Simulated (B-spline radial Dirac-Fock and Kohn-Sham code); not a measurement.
**Ionisation of each subshell: Bk⁴⁺**

System: Bk⁴⁺, [Rn] 5f7, inside a Watson sphere of charge -4 and radius 2.2 Å (a model of the Madelung potential; inside it an electron's potential energy is raised by 26.2 eV); nuclear rms radius 5.8153 fm (A = 247).

The run's input, task.json:

```json
{"items": [{
  "Z": 97,
  "q": 4,
  "cfg": [[1, 0, 2], [2, 0, 2], [2, 1, 6], [3, 0, 2], [3, 1, 6], [3, 2, 10], [4, 0, 2], [4, 1, 6], [4, 2, 10], [4, 3, 14], [5, 0, 2], [5, 1, 6], [5, 2, 10], [5, 3, 7], [6, 0, 2], [6, 1, 6]],
  "A": 247,
  "rrms": 5.8153,
  "watson": [-4, 2.2],
  "do": ["binding"]
}]}
```

Run with: `python xray_run.py task.json out`

Method: Dirac-Fock energy differences between relaxed states, corrected for Breit and QED terms. Computed with a radial B-spline solver. Correlation energy is missing from these numbers. Energies are counted from the vacuum level.

All terms are in eV, carry their sign (relaxation lowers the binding energy) and add up to the binding energy; ⟨r⟩ is the mean radius of the orbital in the initial state.

```csv
subshell,−ε (Koopmans),relaxation,Gaunt,retardation,self-energy,vacuum polarisation,binding energy,⟨r⟩ (bohr)
1s,132574.9,-109.39,-640.76,62.36,-424.88,115.01,131577.2,0.013
2s,25487.1,-65.33,-80.19,6.37,-72.11,19.00,25294.8,0.052
2p1/2,24598.3,-71.58,-134.55,12.23,-8.30,2.71,24398.8,0.042
2p3/2,19596.9,-64.36,-82.71,20.32,-6.71,-0.54,19462.9,0.053
3s,6647.6,-37.21,-16.25,1.32,-16.96,4.49,6583.0,0.136
3p1/2,6242.3,-38.96,-27.09,1.97,-2.41,0.71,6176.6,0.127
3p3/2,5063.0,-34.97,-16.12,4.18,-1.82,-0.17,5014.1,0.147
3d3/2,4433.0,-38.91,-12.05,1.20,1.02,-0.19,4384.1,0.126
3d5/2,4203.0,-37.64,-8.49,1.31,0.45,-0.18,4158.5,0.132
4s,1808.4,-17.58,-3.84,0.31,-4.60,1.23,1783.9,0.293
4p1/2,1621.4,-17.82,-6.50,0.44,-0.56,0.19,1597.2,0.291
4p3/2,1302.0,-15.73,-3.47,1.02,-0.42,-0.06,1283.3,0.327
4d3/2,1006.1,-16.13,-2.05,0.17,0.31,-0.06,988.3,0.322
4d5/2,948.1,-15.53,-1.18,0.20,0.17,-0.06,931.7,0.333
4f5/2,557.9,-16.62,0.01,-0.11,0.29,-0.05,541.4,0.318
4f7/2,542.3,-16.29,0.40,-0.10,0.23,-0.05,526.5,0.324
5s,442.1,-7.06,-0.87,0.06,-1.18,0.32,433.4,0.605
5p1/2,364.2,-6.76,-1.45,0.08,-0.11,0.04,356.0,0.626
5p3/2,284.3,-5.63,-0.68,0.23,-0.07,-0.02,278.1,0.702
5d3/2,166.9,-4.86,-0.25,0.01,0.09,-0.02,161.8,0.774
5d5/2,154.6,-4.54,-0.08,0.02,0.06,-0.02,150.0,0.800
5f,29.00,-2.48,0.15,-0.03,0.05,-0.01,26.68,1.113
6s,82.48,-1.24,-0.17,0.01,-0.25,0.07,80.90,1.317
6p1/2,56.08,-1.07,-0.25,0.01,-0.02,0.01,54.75,1.433
6p3/2,40.90,-0.70,-0.10,0.04,0.00,-0.01,40.13,1.638
```

For the deepest level, K (1s), the Breit terms make up -0.440 % of the binding energy, QED -0.236 % and orbital relaxation -0.083 %.

Spin-orbit splittings: 2p 4935.9 eV, 3p 1162.5 eV, 3d 225.7 eV, 4p 313.8 eV, 4d 56.60 eV, 4f 14.89 eV, 5p 77.90 eV, 5d 11.81 eV.
